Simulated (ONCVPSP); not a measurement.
PBE ONCV dataset for Xe, scalar-relativistic all-electron reference.

* Element: Xe
* Generator: ONCVPSP 4.0.1
* Type: optimised norm-conserving Vanderbilt (ONCV)
* Functional: PBE
* Relativity: scalar-relativistic
* Frozen core: [Kr]
* Valence charge: 18
* Reference configuration: 4d10 5s2 5p5 (charge +1)
* Partial waves: 5s: rc 1.35 bohr, ncon 4, nbas 8, qcut 5.8 1/bohr, 2 projectors, debl 3.5 Ha; 5p: rc 1.50 bohr, ncon 4, nbas 7, qcut 5.4 1/bohr, 2 projectors, debl 2.1 Ha; 4d: rc 1.20 bohr, ncon 4, nbas 8, qcut 15.4 1/bohr, 2 projectors, debl 2.1 Ha
* Local potential: polynomial inside 1.20 bohr (lpopt 4, dvloc0 0 Ha)
* Core correction: polynomial model core, fcfact 0.35

All-electron outer shells of the reference configuration (PBE, scalar-relativistic, ld1.x):

```csv
shell,level (eV),outermost node (bohr),outermost maximum (bohr)
4s,-207.52,0.36,0.66
4p,-151.33,0.36,0.69
4d,-69.42,0.34,0.75
5s,-29.08,0.85,1.61
5p,-17.01,0.92,1.87
```

Task: Does this generation succeed?

Result: No. ONCVPSP 4.0.1 stopped with "optimize: ERROR ps0norm > uunorm, code will stop": the continuity conditions at rc already need more norm inside rc than the all-electron wave has, so norm conservation cannot be met. It happened in the s channel.

Run time: the ONCVPSP run behind this lasted 0.28 s of wall time on one thread (processor not recorded).
